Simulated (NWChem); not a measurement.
System: BNH₅Cl; SMILES of its parts BCl.N

Input file for NWChem:

```
start job
memory heap 200 mb stack 900 mb global 1100 mb
geometry units angstroms noautoz
  B     -0.810982    -0.402310     0.000034
  H     -1.440314    -0.587263     1.035012
  H     -1.440050    -0.587455    -1.035056
  Cl     0.122302     1.211685     0.000035
  N      0.377546    -1.525574     0.000382
  H      0.980570    -1.409024    -0.828714
  H      0.003024    -2.486557     0.001407
  H      0.981344    -1.407394     0.828686
end
basis spherical
  B library 6-31g*
  H library 6-31g*
  Cl library 6-31g*
  N library 6-31g*
end
dft
  xc r2scan
  grid xcoarse
  iterations 150
  mulliken
end
task dft gradient
```

Parts of the log:

```
             Northwest Computational Chemistry Package (NWChem) 7.3.0
             --------------------------------------------------------

 CS  symmetry detected

                             Geometry "geometry" -> ""
                             -------------------------

 Output coordinates in angstroms (scale by  1.889725989 to convert to a.u.)

  No.       Tag          Charge          X              Y              Z
 ---- ---------------- ---------- -------------- -------------- --------------
    1 B                    5.0000    -0.80554273    -0.44098851     0.00000000
    2 H                    1.0000    -1.43551716    -0.62338366     1.03503401
    3 H                    1.0000    -1.43551716    -0.62338366    -1.03503401
    4 Cl                  17.0000     0.13453629     1.16905818     0.00000000
    5 N                    7.0000     0.37823996    -1.56925243     0.00000000
    6 H                    1.0000     0.98214024    -1.45443192    -0.82870000
    7 H                    1.0000    -0.00032926    -2.52864832     0.00000000
    8 H                    1.0000     0.98214024    -1.45443192     0.82870000

 Effective nuclear repulsion energy (a.u.)      98.2175031598

      Symmetry information
      --------------------

 Group name             Cs
 Group number              2
 Group order               2
 No. of unique centers     6

                                 NWChem DFT Module
                                 -----------------

 Summary of "ao basis" -> "ao basis" (spherical)
 ------------------------------------------------------------------------------
       Tag                 Description            Shells   Functions and Types
 ---------------- ------------------------------  ------  ---------------------
 B                           6-31g*                  6       14   3s2p1d
 H                           6-31g*                  2        2   2s
 Cl                          6-31g*                  8       18   4s3p1d
 N                           6-31g*                  6       14   3s2p1d

      Symmetry analysis of basis
      --------------------------

        a'         39
        a"         17

            General Information
            -------------------
          SCF calculation type: DFT
          Wavefunction type:  closed shell.
          No. of atoms     :     8
          No. of electrons :    34
           Alpha electrons :    17
            Beta electrons :    17
          Charge           :     0
          Spin multiplicity:     1
          Use of symmetry is: on ; symmetry adaption is: on
          Maximum number of iterations: 150
          AO basis - number of functions:    56
                     number of shells:    30
          Convergence on energy requested:  1.00D-06
          Convergence on density requested:  1.00D-05
          Convergence on gradient requested:  5.00D-04

              XC Information
              --------------
                      r^2SCAN Method XC Functional
               r^2SCAN metaGGA Exchange Functional  1.000
                     r^2SCAN Correlation Potential  1.000

             Grid Information
             ----------------
          Grid used for XC integration:  xcoarse
          Radial quadrature: Mura-Knowles
          Angular quadrature: Lebedev.
          Tag              B.-S. Rad. Rad. Pts. Rad. Cut. Ang. Pts.
          ---              ---------- --------- --------- ---------
          B                   0.85       21           7.0       194
          H                   0.35       21           9.0       194
          Cl                  1.00       42           9.0       194
          N                   0.65       21           8.0       194
          Grid pruning is: on
          Number of quadrature shells:   147
          Spatial weights used:  Erf1

      Superposition of Atomic Density Guess
      -------------------------------------

 Sum of atomic energies:        -540.76157215

      Non-variational initial energy
      ------------------------------

 Total energy =    -542.022020
 1-e energy   =    -938.559312
 2-e energy   =     298.319789
 HOMO         =      -0.336933
 LUMO         =       0.104085

      Symmetry analysis of molecular orbitals - initial
      -------------------------------------------------

  Numbering of irreducible representations:

     1 a'          2 a"

  Orbital symmetries:

     1 a'          2 a'          3 a'          4 a'          5 a'
     6 a"          7 a'          8 a'          9 a'         10 a'
    11 a'         12 a"         13 a'         14 a"         15 a'
    16 a'         17 a"         18 a'         19 a'         20 a'
    21 a"         22 a'         23 a'         24 a"         25 a'
    26 a'         27 a"

     ---------------------------------------------
      Total Density - Mulliken Population Analysis
     ---------------------------------------------

    Atom       Charge   Shell Charges
 -----------   ------   -------------------------------------------------------
    1 B    5     4.93   2.00  0.59  1.21  0.51  0.54  0.07
    2 H    1     1.05   0.51  0.54
    3 H    1     1.05   0.51  0.54
    4 Cl  17    17.44   2.00  2.00  5.98  1.39  3.76  0.55  1.75  0.01
    5 N    7     7.87   2.00  0.79  2.49  0.82  1.75  0.02
    6 H    1     0.56   0.40  0.16
    7 H    1     0.55   0.40  0.16
    8 H    1     0.56   0.40  0.16

   convergence    iter        energy       DeltaE   RMS-Dens  Diis-err
 ---------------- ----- ----------------- --------- --------- ---------
 d= 0,ls=0.0,diis     1   -542.7139101765 -6.41D+02  1.69D-02  2.94D-01
 d= 0,ls=0.0,diis     2   -542.7315545113 -1.76D-02  1.08D-02  1.56D-01
 d= 0,ls=0.0,diis     3   -542.7508644890 -1.93D-02  2.84D-03  3.62D-02
 d= 0,ls=0.0,diis     4   -542.7557515493 -4.89D-03  5.22D-04  1.15D-03
 d= 0,ls=0.0,diis     5   -542.7558732862 -1.22D-04  1.39D-04  1.13D-04
  Resetting Diis
 d= 0,ls=0.0,diis     6   -542.7558865393 -1.33D-05  3.07D-05  3.30D-06
 d= 0,ls=0.0,diis     7   -542.7558869630 -4.24D-07  1.44D-05  2.02D-07
 d= 0,ls=0.0,diis     8   -542.7558869614  1.56D-09  7.37D-06  2.17D-07

         Total DFT energy =     -542.755886961388
      One electron energy =     -941.494174500859
           Coulomb energy =      341.546532568729
    Exchange-Corr. energy =      -41.025748189076
 Nuclear repulsion energy =       98.217503159817

 Numeric. integr. density =       34.000427452346

                  Occupations of the irreducible representations
                  ----------------------------------------------

                     irrep           alpha         beta
                     --------     --------     --------
                     a'               13.0         13.0
                     a"                4.0          4.0

                       DFT Final Molecular Orbital Analysis
                       ------------------------------------

 Vector   15  Occ=2.000000D+00  E=-3.000507D-01  Symmetry=a"
              MO Center= -6.7D-01, -8.0D-04, -2.6D-13, r^2= 2.4D+00
   Bfn.  Coefficient  Atom+Function         Bfn.  Coefficient  Atom+Function
  ----- ------------  ---------------      ----- ------------  ---------------
    27      0.391414  4 Cl pz                 5      0.327118  1 B  pz
     9      0.196409  1 B  pz                31      0.189386  4 Cl pz
    15      0.176674  2 H  s                 17     -0.176674  3 H  s
    23     -0.155750  4 Cl pz                16      0.143435  2 H  s
    18     -0.143435  3 H  s                 41     -0.085932  5 N  pz

 Vector   16  Occ=2.000000D+00  E=-2.442155D-01  Symmetry=a'
              MO Center=  4.2D-02,  9.0D-01, -1.6D-12, r^2= 1.9D+00
   Bfn.  Coefficient  Atom+Function         Bfn.  Coefficient  Atom+Function
  ----- ------------  ---------------      ----- ------------  ---------------
    25      0.605309  4 Cl px                29      0.344482  4 Cl px
    26     -0.303140  4 Cl py                21     -0.238520  4 Cl px
    30     -0.200336  4 Cl py                42     -0.184022  5 N  s
    22      0.120034  4 Cl py                40     -0.107572  5 N  py
    16      0.086346  2 H  s                 18      0.086346  3 H  s

 Vector   17  Occ=2.000000D+00  E=-2.203966D-01  Symmetry=a"
              MO Center= -3.3D-01,  5.5D-01,  1.6D-12, r^2= 2.6D+00
   Bfn.  Coefficient  Atom+Function         Bfn.  Coefficient  Atom+Function
  ----- ------------  ---------------      ----- ------------  ---------------
    27      0.596907  4 Cl pz                31      0.364870  4 Cl pz
    23     -0.234309  4 Cl pz                16     -0.222395  2 H  s
    18      0.222395  3 H  s                  5     -0.214803  1 B  pz
    15     -0.156890  2 H  s                 17      0.156890  3 H  s
    52     -0.060513  6 H  s                 56      0.060513  8 H  s

[...]

                         DFT ENERGY GRADIENTS

    atom               coordinates                        gradient
                 x          y          z           x          y          z
   1 B      -1.522255  -0.833347   0.000000    0.010199   0.005632   0.000000
   2 H      -2.712734  -1.178024   1.955931   -0.004323  -0.001868   0.006189
   3 H      -2.712734  -1.178024  -1.955931   -0.004323  -0.001868  -0.006189
   4 Cl      0.254237   2.209200   0.000000   -0.000537  -0.001241   0.000000
   5 N       0.714770  -2.965457   0.000000   -0.008680   0.005000   0.000000
   6 H       1.855976  -2.748478  -1.566016    0.005528   0.001648  -0.007483
   7 H      -0.000622  -4.778452   0.000000   -0.003392  -0.008951   0.000000
   8 H       1.855976  -2.748478   1.566016    0.005528   0.001648   0.007483
```

Level: r2SCAN/6-31G* (spherical d). The geometry was optimised at PBE-D3(BJ)/def2-SVP.
